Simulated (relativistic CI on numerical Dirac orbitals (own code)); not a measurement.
# Electric-dipole lines of Fl96+

Method of calculation: Dirac-Coulomb-Breit CI, orbitals from a KLI potential per configuration, QED by a radiative potential, unscaled Slater integrals (own radial code, finite nucleus).

CI space (outside the closed core [Ne]): 3s2 3p6, 3s2 3p5 3d, 3s 3p6 3d, 3s2 3p5 4s, 3s2 3p5 4p, 3s2 3p5 4d, 3s2 3p5 4f, 3s 3p6 4s, 3p6 3d2, 3p5 3d3, 3p5 3d2 4s, 3p5 3d2 4p, 3p5 3d2 4d, 3p5 3d2 4f. Double excitations out of closed p, d and f shells are left out; levels of such configurations are missing from the list, as are those of other unlisted configurations, and high levels can miss mixing partners.

| λ vac (Å) | Lower | Upper | A (s⁻¹) | gf | Branching (%) |
| --- | --- | --- | --- | --- | --- |
| 1.5990 | 3s2 3p6 1S_0 [1] | 3s2 3p5 4d 1P°_1 [32] | 1.37e+15 | 1.57e+00 | 99.8 |
| 1.6555 | 3s2 3p5 3d 3F°_2 [10] | 3s2 3p5 4f 3G_3 [135] | 1.41e+15 | 4.06e+00 | 93.8 |
| 1.6588 | 3s2 3p5 3d 3P°_0 [2] | 3s2 3p5 4f 3D_1 [34] | 7.19e+14 | 8.89e-01 | 46.6 |
| 1.6594 | 3s2 3p5 3d 3F°_3 [4] | 3s2 3p5 4f 3F_3 [37] | 2.84e+14 | 8.20e-01 | 18.9 |
| 1.6604 | 3s2 3p5 3d 3P°_1 [3] | 3s2 3p5 4f 3D_2 [36] | 8.74e+14 | 1.81e+00 | 57.6 |
| 1.6615 | 3s2 3p5 3d 3D°_2 [5] | 3s2 3p5 4f 3F_3 [37] | 1.12e+15 | 3.25e+00 | 74.8 |
| 1.6616 | 3s2 3p5 3d 3F°_3 [4] | 3s2 3p5 4f 3G_4 [35] | 1.40e+15 | 5.23e+00 | 93.8 |
| 1.6626 | 3s2 3p5 3d 3D°_2 [5] | 3s2 3p5 4f 3D_2 [36] | 4.96e+14 | 1.03e+00 | 32.7 |
| 1.6637 | 3s2 3p5 3d 3P°_1 [3] | 3s2 3p5 4f 3D_1 [34] | 6.75e+14 | 8.40e-01 | 43.8 |
| 1.6685 | 3s2 3p5 3d 3D°_1 [11] | 3s2 3p5 4f 3F_2 [136] | 1.25e+15 | 2.61e+00 | 82.8 |
| 1.7700 | 3s2 3p5 3d 3P°_2 [14] | 3s2 3p5 4f 3D_3 [137] | 1.34e+15 | 4.41e+00 | 95.1 |
| 1.7715 | 3s2 3p5 3d 3F°_3 [15] | 3s2 3p5 4f 3G_4 [138] | 1.40e+15 | 5.91e+00 | 100.0 |
| 1.7741 | 3s2 3p5 3d 3F°_4 [6] | 3s2 3p5 4f 3G_5 [38] | 1.40e+15 | 7.25e+00 | 100.0 |
| 1.7744 | 3s2 3p5 3d 1D°_2 [7] | 3s2 3p5 4f 1F_3 [39] | 1.15e+15 | 3.81e+00 | 81.7 |
| 1.7770 | 3s2 3p5 3d 3D°_3 [8] | 3s2 3p5 4f 3F_4 [40] | 1.24e+15 | 5.30e+00 | 89.3 |
| 1.7885 | 3s2 3p5 3d 1P°_1 [9] | 3s2 3p5 4f 1D_2 [41] | 1.12e+15 | 2.68e+00 | 80.2 |
| 2.1044 | 3s2 3p6 1S_0 [1] | 3s2 3p5 4s 1P°_1 [19] | 3.30e+14 | 6.57e-01 | 99.7 |
| 3.3038 | 3s2 3p6 1S_0 [1] | 3s2 3p5 3d 3D°_1 [11] | 2.14e+14 | 1.05e+00 | 99.8 |
| 3.3546 | 3s2 3p5 3d 1D°_2 [7] | 3s 3p6 3d 1D_2 [17] | 1.43e+14 | 1.20e+00 | 39.4 |
| 3.3659 | 3s2 3p5 4s 3P°_2 [18] | 3s 3p6 4s 3S_1 [81] | 3.15e+14 | 1.61e+00 | 82.8 |
| 3.3679 | 3s2 3p5 3d 3F°_3 [4] | 3s 3p6 3d 3D_2 [13] | 2.57e+14 | 2.19e+00 | 70.4 |
| 3.3697 | 3s2 3p5 3d 3F°_4 [6] | 3s 3p6 3d 3D_3 [16] | 2.36e+14 | 2.81e+00 | 65.1 |
| 3.3715 | 3s2 3p5 3d 3D°_3 [8] | 3s 3p6 3d 1D_2 [17] | 1.14e+14 | 9.70e-01 | 31.5 |
| 3.3763 | 3s2 3p5 3d 3D°_2 [5] | 3s 3p6 3d 3D_2 [13] | 8.98e+13 | 7.67e-01 | 24.6 |
| 3.3803 | 3s2 3p5 3d 3P°_1 [3] | 3s 3p6 3d 3D_1 [12] | 1.49e+14 | 7.64e-01 | 41.3 |
| 3.3892 | 3s2 3p5 3d 3D°_2 [5] | 3s 3p6 3d 3D_1 [12] | 1.50e+14 | 7.77e-01 | 41.8 |
| 3.3972 | 3s2 3p5 3d 3D°_3 [8] | 3s 3p6 3d 3D_3 [16] | 9.82e+13 | 1.19e+00 | 27.1 |
| 8.4451 | 3s2 3p5 4p 3D_2 [21] | 3s2 3p5 4d 3F°_3 [27] | 3.92e+13 | 2.93e+00 | 96.8 |
| 8.6702 | 3s2 3p5 4s 3P°_2 [18] | 3s2 3p5 4p 3D_3 [22] | 3.88e+13 | 3.06e+00 | 33.0 |
| 11.416 | 3s2 3p6 1S_0 [1] | 3s2 3p5 3d 1P°_1 [9] | 1.01e+13 | 5.92e-01 | 100.0 |

Terms are leading LS components. Brackets give the number of a level in order of energy, since labels repeat. The list gives strong lines, with weight on those to low levels, without lines whose two gauges differ by over a factor of 2.5, among the lowest 200 of 1380 levels, so that lines to higher ones, which can be the strongest, are missing. Levels whose partners in the same complex of configurations lie outside the list can be far off, and so can their lines. Rates are taken at the computed energies, electric ones in the length gauge.

At this charge energies of transitions that change n are usually good to better than 1 %, and those within a shell (Δn = 0) to a few per cent.

LS names give the leading component of a level, which can be under half, so a name can repeat, a term be missing and a line seem to break the LS rules.

The calculation behind this took 2 s of wall time on one thread of Arm Neoverse N1. The host was shared with other jobs, which can slow a run.
